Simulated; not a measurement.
Values are calculated unless marked as measured or tabulated.
Species: Gd+. Configuration: [Xe] 4f7 5d1 6s1.

Code: a radial shooting solver on a logarithmic mesh with Libxc functionals. Model: scalar-relativistic Kohn-Sham, OLYP, spin-polarised, spherical densities, finite nucleus; open shells are filled with parallel spins first (spin-orbit coupling, left out, can overturn this in heavy ions); Fermi nuclear charge, rms radius 5.1569 fm.

Energy parts (eV):
total: -306796.34
kinetic: 329380.61
electron-nucleus: -747965.73
Hartree: 118677.30
exchange-correlation: -6888.51

Orbitals (lengths in bohr, moments of r in powers of bohr; <r^-3> diverges for s and p1/2; r(max) is where P^2 peaks; r(90%) holds 90 % of the orbital's charge):
orbital  occ.  eigenvalue (eV)  <r^-3>  r(90%)   r(max)
1s up       1        -50095.87       -  0.0396  0.01392
1s down     1        -50095.86       -  0.0396  0.01392
2s up       1        -8281.621       -   0.144  0.07901
2s down     1        -8281.504       -   0.144  0.07901
2p up       3        -7372.128   11420   0.134  0.06395
2p down     3        -7372.042   11420   0.134  0.06395
3s up       1        -1842.015       -   0.358   0.2243
3s down     1        -1839.100       -   0.358   0.2242
3p up       3        -1560.172    2395   0.364   0.2201
3p down     3        -1557.256    2402   0.363   0.2199
3d up       5        -1188.043   323.4   0.345   0.1800
3d down     5        -1185.802   324.4   0.344   0.1798
4s up       1        -378.0589       -   0.794   0.5155
4s down     1        -371.5566       -   0.793   0.5154
4p up       3        -285.0986   536.2   0.850   0.5380
4p down     3        -278.6390   534.6   0.850   0.5379
4d up       5        -156.5389   60.61   0.954   0.5586
4d down     5        -150.0593   60.32   0.956   0.5585
4f up       7         -17.2116   8.268    1.44   0.5653
4f down     0         -11.2551   7.848    1.56   0.5689
5s up       1         -57.4022       -    1.90    1.190
5s down     1         -53.6379       -    1.94    1.207
5p up       3         -34.5766   75.47    2.26    1.346
5p down     3         -31.6674   69.75    2.31    1.371
5d up       1          -8.7971   3.585    3.93    1.883
5d down     0          -7.3912   2.897    4.31    1.950
6s up       1          -9.4867       -    5.22    3.186

The highest occupied level is 5d up at -8.797 eV. The configuration is held as typed, so some empty levels lie below it. The spin density at the nucleus is 37.91 e/bohr^3 (1s 0.14, 2s -1.27, 3s -20.26, 4s 4.99, 5s 18.50, 6s 35.82). Summed over all electrons, <r^2> = 58.02 bohr^2, which gives a Langevin (diamagnetic) susceptibility term of -45.9 x 10^-6 cm^3/mol.

Run time: the run behind this took 0.37 s on one thread (processor not recorded).
